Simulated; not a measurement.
`FB1CBO1` + H₂ → `B1CBO1` + H–F at 500 K and 1 bar (hydrogenolysis of a B–F bond).

Calculated with an electronic-structure code (gas phase, PBE0-D4/def2-TZVP geometries, no zero-point term in ΔE). CCSD(T)/CBS adds triple-zeta CCSD(T) − MP2 to the extrapolated MP2 energy (def2 sets, frozen cores). This one scheme is used for every species.

```json
{"species": "`FB1CBO1`", "CCSD(T)/CBS energy (Eh)": "-264.54330", "H − E (kJ/mol)": "165.8", "S (J/(mol·K))": "346.0"}
{"species": "H₂", "CCSD(T)/CBS energy (Eh)": "-1.17544", "H − E (kJ/mol)": "41.0", "S (J/(mol·K))": "145.5"}
{"species": "`B1CBO1`", "CCSD(T)/CBS energy (Eh)": "-165.27505", "H − E (kJ/mol)": "176.7", "S (J/(mol·K))": "312.5"}
{"species": "H–F", "CCSD(T)/CBS energy (Eh)": "-100.39570", "H − E (kJ/mol)": "39.4", "S (J/(mol·K))": "188.7"}
```

H − E and S are ideal-gas, rigid-rotor, harmonic terms from PBE0-D4/def2-TZVP, for one conformer and one mirror image of each species. For small species the MP2-based limit differs from directly extrapolated CCSD(T) by up to some mEh (0.8 for H₂); such offsets cancel only in part. 1 Eh = 2625.50 kJ/mol, R = 8.31446 J/(mol·K).

By hand: ΔE, ΔH, ΔS and ΔG.

ΔE = (-165.27505) + (-100.39570) − (-264.54330) − (-1.17544) = 0.04799 Eh = 126.0 kJ/mol. Δ(H − E) = 176.7 + 39.4 − 165.8 − 41.0 = 9.3, so ΔH = 135.3 kJ/mol. ΔS = 312.5 + 188.7 − 346.0 − 145.5 = 9.7 J/(mol·K). ΔG = 135.3 − 500 × (9.7)/1000 = 130.5 kJ/mol.

By hand: the equilibrium constant, and the temperature at which ΔG would vanish if ΔH and ΔS stayed fixed.

log₁₀ K = −ΔG/(RT ln 10) = -13.6. ΔG = 0 at ΔH/ΔS = 13948 K, far beyond where these terms or the molecules hold.

The number of gas molecules stays the same, so ΔS is small and ΔH decides. A doubt of 5 kJ/mol in ΔE shifts log₁₀ K by 0.5 here. Other conformers and mirror images would add mixing entropy, several J/(mol·K) or more a flexible species. These are equilibria of isolated gas molecules and say nothing of rates. Largest T1 diagnostic: 0.014 (customary marks: 0.02 for closed shells, 0.045 for open ones).

Wall times of runs on species here (2 to 8 atoms): PBE0-D4/def2-TZVP relaxation (4 runs), 0.15 to 35 s each; PBE0-D4/def2-TZVP vibrational analysis (4 runs), 0.15 s to 1.9 min each. They ran on 2 threads of Arm Neoverse V1 (where recorded). Some hosts were shared, and the program was a development build.
